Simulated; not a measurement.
`C[Se][SnH3]` + `O=C=NBCl` → `C[Se]BCl` + `O=C=[N][SnH3]`  (redistribution)

Calculated with an electronic-structure code (gas phase, PBE0-D4/def2-TZVP geometries, no zero-point term in ΔE). CBS: MP2 limit from def2 TZ/QZ plus the TZ coupled-cluster correction, frozen cores. Functionals use def2-TZVPP. B3LYP here is the variant with VWN-RPA as its local correlation; programs differ in this. def2 core potentials past Kr. For Se, Sn outer-core shells are correlated without core-valence functions, which leaves a few kJ/mol of doubt a bond. Scalar relativity is left out up to krypton. Each species was taken in one conformer, which may not be the lowest.

```json
{"level": "LDA (SPW92)", "ΔE (kJ/mol)": "61.5", "difference from CCSD(T)/CBS": "10.9"}
{"level": "BLYP-D4", "ΔE (kJ/mol)": "61.8", "difference from CCSD(T)/CBS": "11.2"}
{"level": "r2SCAN-D4", "ΔE (kJ/mol)": "56.4", "difference from CCSD(T)/CBS": "5.8"}
{"level": "BHLYP-D4", "ΔE (kJ/mol)": "63.0", "difference from CCSD(T)/CBS": "12.4"}
{"level": "revPBE", "ΔE (kJ/mol)": "56.3", "difference from CCSD(T)/CBS": "5.7"}
{"level": "BLYP", "ΔE (kJ/mol)": "61.7", "difference from CCSD(T)/CBS": "11.1"}
{"level": "r2SCAN", "ΔE (kJ/mol)": "56.3", "difference from CCSD(T)/CBS": "5.7"}
{"level": "B3LYP", "ΔE (kJ/mol)": "61.8", "difference from CCSD(T)/CBS": "11.2"}
{"level": "MP2/def2-SVP", "ΔE (kJ/mol)": "60.8", "difference from CCSD(T)/CBS": "10.2"}
{"level": "CCSD(T)/def2-SVP", "ΔE (kJ/mol)": "60.9", "difference from CCSD(T)/CBS": "10.3"}
{"level": "CCSD(T)/CBS", "ΔE (kJ/mol)": "50.6", "difference from CCSD(T)/CBS": "0"}
```

Largest T1 diagnostic among the species: 0.016.

At CCSD(T), def2-SVP lies +10.3 kJ/mol from the extrapolated value and def2-TZVPP −6.4 kJ/mol. Leaving LDA and LC-ωPBE aside and taking each functional with its dispersion term where it has one, the values, not all of them listed here, spread over 11.2 kJ/mol, from PBE-QIDH to BHLYP-D4. LDA lies +4.0 kJ/mol from PBE without D4. In def2-TZVPP, CCSD(T) changes the Hartree–Fock value by −16.6 kJ/mol (the triples alone add −2.1 kJ/mol) and MP2 changes it by −15.7 kJ/mol.

CCSD(T)/CBS has its own doubt, a few kJ/mol and more with outer-core shells, so smaller differences from it don't rank the levels.

Wall-clock times of runs on species here (6 to 9 atoms): BLYP-D4/def2-TZVPP single point (4 runs), 1.1 to 1.9 s each on 2 to 4 threads; BHLYP-D4/def2-TZVPP single point (4 runs), 1.4 to 2.8 s each on 2 to 4 threads; LC-wPBE/def2-TZVPP single point (3 runs), 1.3 to 2.4 s each on 4 threads; r2SCAN-D4/def2-TZVPP single point (4 runs), 2.2 to 4.5 s each on 2 to 4 threads; PBE0-D4/def2-TZVP relaxation (4 runs), 15 to 76 s each on 2 to 4 threads; PBE0-D4/def2-TZVP vibrational analysis (4 runs), 47 s to 1.9 min each on 2 to 4 threads. They ran on Arm Neoverse V1 or Arm Neoverse V2 (where recorded). Some hosts were shared, so the times are rough. The program was a development build.
